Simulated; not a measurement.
Values are calculated unless marked as measured or tabulated.
Species: Nd IV. Configuration: [Xe] 4f3 (the NIST ground configuration).

Level of theory: Dirac Kohn-Sham, PBE, spin-unpolarised, spherical densities, point nucleus; open shells are shared between the two j in proportion to 2j + 1; speed of light set to 171.295 atomic units (1.25 times the physical value, a model run) (a radial shooting solver on a logarithmic mesh with Libxc functionals).

Energy parts (hartree):
total: -9496.8312
kinetic: 9944.6787
electron-nucleus: -22863.8244
Hartree: 3641.0721
exchange-correlation: -218.7576

Orbitals (lengths in bohr, moments of r in powers of bohr; r(max) is where P^2 peaks):
orbital     occ.  eigenvalue (hartree)      <r^4>      <r^2>   r(max)
1s1/2          2             -1562.989  1.641e-06  0.0007949  0.01572
2s1/2          2             -250.7001  0.0002722    0.01260  0.08804
2p1/2          2             -237.3935  0.0001720   0.009285  0.06758
2p3/2          4             -225.7142  0.0001992    0.01008  0.07099
3s1/2          2             -55.25199    0.01075    0.08438   0.2493
3p1/2          2             -49.52248   0.009944    0.07932   0.2362
3p3/2          4             -47.19909    0.01110    0.08398   0.2435
3d3/2          4             -36.96369   0.008320    0.06813   0.1952
3d5/2          6             -36.43666   0.008619    0.06946   0.1973
4s1/2          2             -11.83989     0.2698     0.4309   0.5759
4p1/2          2              -9.67124     0.3133     0.4580   0.5836
4p3/2          4              -9.16575     0.3490     0.4834   0.5992
4d3/2          4              -5.50298     0.5202     0.5661   0.6142
4d5/2          6              -5.40845     0.5390     0.5762   0.6194
4f5/2    1.28571              -1.18439      3.303      1.159   0.6427
4f7/2    1.71429              -1.17307      3.393      1.174   0.6456
5s1/2          2              -2.41010      8.371      2.400    1.330
5p1/2          2              -1.80778      13.14      2.967    1.446
5p3/2          4              -1.73215      14.71      3.140    1.488
5d3/2          0              -0.89941      52.50      5.751    1.899
5d5/2          0              -0.89088      54.24      5.849    1.916
6s1/2          0              -0.77057      208.7      12.24    3.112

The highest occupied level is 4f7/2 at -31.921 eV. The density falls to 0.001 e/bohr^3 at r = 3.40 bohr.

The calculation behind this took 0.23 s of wall time on one thread (processor not recorded).
